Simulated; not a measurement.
Abridged output of a molecular run:

```
Functional definition: HF
1707 factors; integrals over basis functions are off by at most 9.2e-4 eV
mean field evaluation 1: about -17363.1441 eV, gradient 4.9e1 eV
mean field evaluation 2: about -17363.4252 eV, gradient 5.0e1 eV
mean field evaluation 4: about -17368.3035 eV, gradient 3.9e0 eV
mean field evaluation 8: about -17368.3657 eV, gradient 3.1e-1 eV
mean field -17368.36599247 eV, -638.2756775220 hartree, gradient 2.8e-6 eV, S^2 0.000000; 0 other end points of the search recorded, 0 dependent functions left out
10 core orbitals not correlated: weight in the atoms' cores, before any rotation towards them, 1.000 or more for the frozen orbitals, at most 0.000 for the correlated occupied ones
reference -17368.36599247 eV, -638.2756775220 hartree; 19, 19 occupied and 252, 252 virtual orbitals, 1707 factors
second order -32.84391088 eV of doubles, -0.00000000 eV of singles
cycle   1  -32.92724723 eV  change   -8.3e-2 eV  update   1.1e-1
cycle   2  -33.65771137 eV  change   -7.3e-1 eV  update   3.2e-2
cycle   3  -33.81296069 eV  change   -1.6e-1 eV  update   1.6e-2
cycle   4  -33.79489776 eV  change    1.8e-2 eV  update   3.3e-3
cycle   5  -33.79309810 eV  change    1.8e-3 eV  update   1.4e-3
cycle   6  -33.79400869 eV  change   -9.1e-4 eV  update   4.1e-4
cycle   7  -33.79379205 eV  change    2.2e-4 eV  update   1.4e-4
cycle   8  -33.79367217 eV  change    1.2e-4 eV  update   4.3e-5
cycle   9  -33.79367566 eV  change   -3.5e-6 eV  update   1.7e-5
perturbative correction -1.18509903 eV, -0.0435515859 hartree
Total energy: -17403.34476716 eV, -639.5611237824 hartree
```

Its atoms:

Z-matrix (Å, degrees):
```
C
F 1 1.372
F 1 1.378 2 103.2
N 1 1.408 2 107.0 3 -120.2
N 1 1.391 2 113.3 3 117.7
H 4 1.010 1 111.2 2 42.3
H 4 1.011 1 111.1 2 166.0
Si 5 1.739 1 122.2 2 87.5
H 5 1.008 1 113.8 2 -72.2
H 8 1.484 5 111.7 1 74.6
H 8 1.486 5 103.9 1 -168.1
H 8 1.483 5 113.0 1 -49.1
```

Problem. Which basis set was used?
A. def2-TZVPP
B. cc-pV(Q+d)Z
C. def2-SVPD
D. cc-pV(D+d)Z

Solution. A. It gives 281 functions.

Problem. Write the keys of the input that set method, charge and spin (a neutral closed shell needs none for the last two).

Solution. 
```yaml
correlation: {method: ccsd_t}
```

Wall-clock time of a run on this molecule (12 atoms): CCSD(T)/def2-TZVPP single point, 7.5 min. It ran on 4 threads of Intel Xeon at 2.5 GHz. The host was shared, and the program was a development build.
